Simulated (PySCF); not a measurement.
# Simulated characterisation data

PySCF calculation with GFN2-xTB geometry and GIAO PBE0/pcSseg-1 shieldings; isolated molecule, non-relativistic, one computed conformer, rapidly exchanging positions averaged.

Referencing at the same level of theory: 1H (σ = 31.72 ppm) and 13C (σ = 186.93 ppm) against TMS. Splittings of carbon signals by F and P are missing where no couplings were computed. Where no couplings were computed, multiplicities follow the n + 1 count of equivalent neighbours, and m marks all less simple cases (inequivalent or close neighbours, rings, F or P nearby). Acid and N–H amide carbonyl carbons lie up to 10 ppm further downfield in solution (hydrogen bonding). Shifts are as computed. Against solution values, carbons near 30 ppm lie about +3 ppm off and those near 130 ppm about +5 ppm. Of 1211 compounds with measured shifts, 218 miss one by over three times the rms of a fit or turn the order of signals round; such compounds aren't used in these exercises. OH and NH positions are gas-phase values without hydrogen bonding to other molecules.

**1.** `[H]/N=C/C=C/NC=O`, C4H6N2O. 1H NMR (400 MHz, computed): δ 10.99 (br s, 1H), 8.51 (d, 1H), 8.19 (d, 1H), 7.69 (m, 1H), 6.48 (br, 1H), 5.99 (m, 1H). 13C{1H} NMR (computed): δ 170.4 (CH), 158.6 (CH), 139.9 (CH), 122.1 (CH).

**2.** SMILES FC(C#C/C=C/C#C)(F)F, C7H3F3. 1H NMR (400 MHz, computed): δ 6.55 (m, 1H), 6.39 (d, 1H), 3.50 (d, 1H). 13C{1H} NMR (computed): δ 136.9 (CH), 127.2 (CH), 124.8 (C), 101.9 (CH), 92.7 (C), 92.2 (C), 85.9 (C).

Cost: of two timed runs behind this (PBE0/pcSseg-1 NMR shielding; inputs of 13 atoms), the shorter took 22 s of wall time and the longer 31 s, on one thread of Arm Neoverse N1 or Intel Xeon 6975P-C. The hosts were shared with other jobs, which can slow a run.
